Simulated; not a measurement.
Someone proposes this structure and relaxes it. Mo3S2, start arrangement: linear chain, atoms in the order S-Mo-Mo-S-Mo.

```xyz
5

S      0.0000     0.0000    -5.5515
Mo     0.0000     0.0000    -2.7758
Mo     0.0000     0.0000     0.0000
S      0.0000     0.0000     2.7758
Mo     0.0000     0.0000     5.5515
```
Charge 0, spin multiplicity 1.

Where does a relaxation with B3LYP (VWN5)-D3(BJ)/def2-TZVP with def2 ECPs, restricted take it?

After 15 energy evaluations the energy has fallen by 220.6 kcal/mol and the network of the start is kept, and the end is a linear chain S–Mo–Mo–S–Mo. The end point (C∞v): saddle of order 2, 41i, 41i cm⁻¹. The lowest imaginary mode moves mainly S1, S4. The symmetry of the start probably held the run here.
Pushed off the saddle, the structure relaxes by a further 88.5 kcal/mol and now the atoms rearrange to a network that is planar, 5 bonds (3 Mo with 2 neighbours, 2 S with 2 neighbours). Newly counted as bonds: S1–Mo5 (8.66 → 2.17 Å). The end point (C2v): minimum.

Final geometry:
Bond lengths (Å): S1–Mo2 2.493, S1–Mo5 2.172, Mo2–Mo3 1.952, Mo3–S4 2.493, S4–Mo5 2.172; angles (°): Mo2–S1–Mo5 111.5, S1–Mo2–Mo3 106.9, Mo2–Mo3–S4 106.9, Mo3–S4–Mo5 111.5, S1–Mo5–S4 103.2.

Another start of this set ends 52.1 kcal/mol lower at this level (three-dimensional, 8 bonds (1 Mo with 3 neighbours, 2 Mo with 4 neighbours, 1 S with 2 neighbours, 1 S with 3 neighbours); Cs). Spin–orbit coupling is left out, which matters for heavy atoms. The multiplicity was held at 1; other spin states were not compared, and one may lie lower. Bonds are judged by distance (1.2 times the sum of covalent radii, 1.32 for bridging hydrogen, 1.5 where pieces are held stiffly; atoms across a flat four-ring of two O, N, S or halogen bridges, and doubly bridged s-block atoms, are not joined).

The first relaxation and Hessian took about 40 core-minutes (a rough figure).
